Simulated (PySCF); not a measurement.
What settings do to a single point of [Hg(OH)(H2O)2]+

The sound run of [Hg(OH)(H2O)2]+ (singlet) uses PySCF 2.14.0, RKS r2SCAN, Hg def2-SVP with ECP60, O def2-SVP, H def2-SVP; non-relativistic Hamiltonian with scalar-relativistic core potentials where named; density fitting; no spin-orbit coupling, grid (50, 194), threshold 1e-8 Eh and 55 cycles, at the relaxed geometry:

```xyz
9

Hg    0.5637    0.0000   -0.0821
O     2.5139    0.0000   -0.4223
H     2.9674    0.0000    0.4401
O    -1.2659    1.4516   -0.0473
H    -1.9311    1.5447    0.6524
H    -1.1269    2.3440   -0.4042
O    -1.2659   -1.4516   -0.0473
H    -1.9311   -1.5447    0.6524
H    -1.1269   -2.3440   -0.4042
```

There Hg1 has a Mulliken charge of 0.77 e and the dipole about the centre of mass is 6.78 D. Each run below changes one thing and starts from free metal ions and neutral atoms unless it says otherwise; with 55 cycles, smearing, a level shift and second-order steps follow where DIIS fails, and their cycles count. Energy shifts count from the sound run.

| change | outcome | cycles | energy shift (eV) | largest force component (eV/Å) | charge on Hg1 (e) | dipole about the centre of mass (D) |
| --- | --- | --- | --- | --- | --- | --- |
| threshold 1e-05 | converged | 8 | 0.0000 | 0.01 | 0.77 | 6.78 |
| spin (2S) set to 3, limit 84 cycles | refused | – | – | – | – | – |
| grid (99, 590) | converged | 10 | -0.0300 | 0.02 | 0.77 | 6.78 |

Problem. How does the run with this change end: start from the bare core Hamiltonian, limit 68 cycles?

Solution. outcome converged, cycles 13, energy shift (eV) 0.0000, largest force component (eV/Å) 0.01, charge on Hg1 (e) 0.77, dipole about the centre of mass (D) 6.78.

Forces carry noise of the integration grid, about 0.01 to 0.03 eV/Å.

No frequency check is given that shows the relaxed geometry to be a minimum.

Cost: 5 of the runs behind this (PySCF; inputs of 9 atoms) needed 4.1 s to 3 min of wall time each (median 16 s), on 2 threads of Arm Neoverse V2. The hosts were shared, so the times are rough.
